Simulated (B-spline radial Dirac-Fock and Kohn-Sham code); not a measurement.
K emission of Cm⁺

System: the Cm⁺ ion, configuration [Rn] 5f7 7s2.

Input of the calculation (task.json; shells as n, l, electrons):

```json
{"items": [{
  "Z": 96,
  "q": 1,
  "cfg": [[1, 0, 2], [2, 0, 2], [2, 1, 6], [3, 0, 2], [3, 1, 6], [3, 2, 10], [4, 0, 2], [4, 1, 6], [4, 2, 10], [4, 3, 14], [5, 0, 2], [5, 1, 6], [5, 2, 10], [5, 3, 7], [6, 0, 2], [6, 1, 6], [7, 0, 2]],
  "A": 247,
  "rrms": 5.8153,
  "do": ["binding", "quiet", "decay"],
  "holes": ["K", "L1", "L2", "L3", "M1", "M2", "M3", "M4", "M5", "N1", "N2", "N3", "N4", "N5", "N6", "N7"]
}]}
```

Launch: `python xray_run.py task.json out`

Level of theory: independent-particle radiative and Coulomb Auger rates from relativistic LDA hole-state orbitals, with Dirac-Fock energies; an atomic code on a B-spline grid.

```tsv
line	multipole	energy (eV)	rate (s⁻¹)	share (%)
K-L1	M1	103697.6	2.60e+14	0.159
K-L2	E1	104577.4	4.93e+16	30.1
K-L3	E1	109259.8	7.74e+16	47.3
K-M1	M1	121884.1	8.37e+13	0.0512
K-M2	E1	122282.7	8.88e+15	5.42
K-M3	E1	123382.7	1.77e+16	10.8
K-M4	E2	124002.5	3.45e+14	0.211
K-M5	E2	124217.5	3.84e+14	0.235
K-N1	M1	126537.9	2.49e+13	0.0152
K-N2	E1	126720.6	2.25e+15	1.37
K-N3	E1	127016.1	4.67e+15	2.86
K-N4	E2	127305.2	1.05e+14	0.0640
K-N5	E2	127358.7	1.17e+14	0.0716
K-O2	E1	127915.1	5.66e+14	0.346
K-O3	E1	127987.5	1.17e+15	0.717
K-O4	E2	128100.2	2.33e+13	0.0142
K-O5	E2	128111.1	2.58e+13	0.0158
K-P2	E1	128199.1	1.02e+14	0.0624
K-P3	E1	128211.6	1.94e+14	0.118
```

The listed lines hold 100.0 % of the radiative rate. The radiative width is 108 eV in the length form and 110 eV in the velocity form; the two differ because the transition energies are not eigenvalue differences of the potential that gave the orbitals. Kα2/Kα1 is 0.637 and Kβ/Kα is 0.289.
